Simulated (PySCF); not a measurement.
Atoms are numbered as in `[CH3:1][Si@H:2]1[O:3][CH2:4][C:5](=[O:6])[O:7][SiH2:8]1` (H(Xn): hydrogen on atom n). Ha(C4), Ha(Si8) are cis to C1 on the ring; Hb(C4), Hb(Si8) are trans to C1 on the ring.

No solvent model, one computed conformer, averaged over atoms made equivalent by symmetry, fast rotation or ring inversion, no relativistic terms. σ from GIAO-PBE0/pcSseg-1; GFN2-xTB structure; PySCF.

Shifts are taken against calculated references (same method and geometry level): ¹³C (σ = 186.93 ppm), ¹H (σ = 31.72 ppm), ²⁹Si (σ = 349.16 ppm) against TMS; H2O for ¹⁷O (σ = 336.08 ppm).

| atoms | nucleus | count | Hirshfeld charge | δ (ppm) |
| --- | --- | --- | --- | --- |
| C4 | ¹³C | 1 | 0.00 | ? |
| C5 | ¹³C | 1 | 0.21 | 168.0 |
| O7 | ¹⁷O | 1 | -0.19 | 166.9 |
| O6 | ¹⁷O | 1 | -0.27 | 471.7 |
| C1 | ¹³C | 1 | -0.21 | ? |
| O3 | ¹⁷O | 1 | -0.23 | 21.9 |
| Hb(Si8) | ¹H | 1 | -0.07 | 5.75 |
| Si8 | ²⁹Si | 1 | 0.32 | -23.7 |
| H(Si2) | ¹H | 1 | -0.09 | ? |
| Ha(Si8) | ¹H | 1 | -0.07 | 5.76 |
| Ha(C4) | ¹H | 1 | 0.06 | 4.65 |
| Si2 | ²⁹Si | 1 | 0.34 | -17.4 |
| H(C1) | ¹H | 3 | 0.05 | 0.47 |
| Hb(C4) | ¹H | 1 | 0.05 | ? |

Complete the table.

Answers


- C4: 67.8 ppm, sp3 CH2 bonded to O, α to a carbonyl; the inductive effect lowers its shielding
- C1: -1.3 ppm, methyl carbon bonded to Si; an electropositive neighbour leaves it electron-rich and shielded
- H(Si2): 5.51 ppm, hydrogen on a silicon bonded to C, O, Si, in a 6-membered ring
- Hb(C4): 4.32 ppm, hydrogen on an sp3 CH2 bonded to O, α to a carbonyl; its carbon carries O, an electronegative neighbour

Shifts are as computed. Against solution values, carbons near 30 ppm lie about +3 ppm off and those near 130 ppm about +5 ppm. Of 1309 compounds with measured shifts, 239 miss one by over three times the rms of a fit or turn the order of signals round; such compounds aren't used in these exercises. Unscaled 17O shifts of doubly bonded oxygen tend to come out too high, by tens of ppm or more. Experimental scales use liquid or dissolved standards, which lie at an offset from isolated H2O (liquid H2O: subtract about 36 ppm).

Cost: the PBE0/pcSseg-1 NMR shielding run behind this (16 atoms in its input) took 71 s of wall time on one thread of Arm Neoverse N1, with a peak memory of 0.84 GiB. The host was shared, so the time is rough.
